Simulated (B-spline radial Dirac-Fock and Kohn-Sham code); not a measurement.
Hs⁶⁴⁺: scattering cross sections and density moments

System: hassium as Hs⁶⁴⁺, configuration [Kr] 4d8 (predicted ground configuration).

Method: relativistic Hartree-Fock (Dirac-Fock) wave functions, averaged over the configuration. Computed with a B-spline atomic structure program.

```
Sum of ⟨r⟩                          : 6.364 bohr
Sum of ⟨r²⟩                         : 1.407 bohr²
Sum of ⟨1/r⟩                        : 940.97 per bohr
Langevin diamagnetic susceptibility : -1.11 × 10⁻⁶ cm³/mol
Lamb shielding (α²/3)Σ⟨1/r⟩         : 16700 ppm
```

Coherent scattering is the Thomson cross section weighted by f₀², without anomalous dispersion; incoherent scattering is Klein-Nishina weighted by S. The Lamb formula is the non-relativistic shielding expression. Electron correlation is left out. A dash stands where the photon energy is too low for the impulse approximation behind that column.

| hν (keV) | coherent (b) | incoherent (b) | incoherent per electron (b) |
| --- | --- | --- | --- |
| 1 | 1286 | – | – |
| 5 | 1240 | – | – |
| 8.0478 | 1171 | – | – |
| 17.4793 | 872.0 | – | – |
| 20 | 793.5 | – | – |
| 50 | 307.9 | 10.46 | 0.238 |
| 100 | 114.6 | 13.74 | 0.312 |
| 200 | 37.68 | 14.31 | 0.325 |
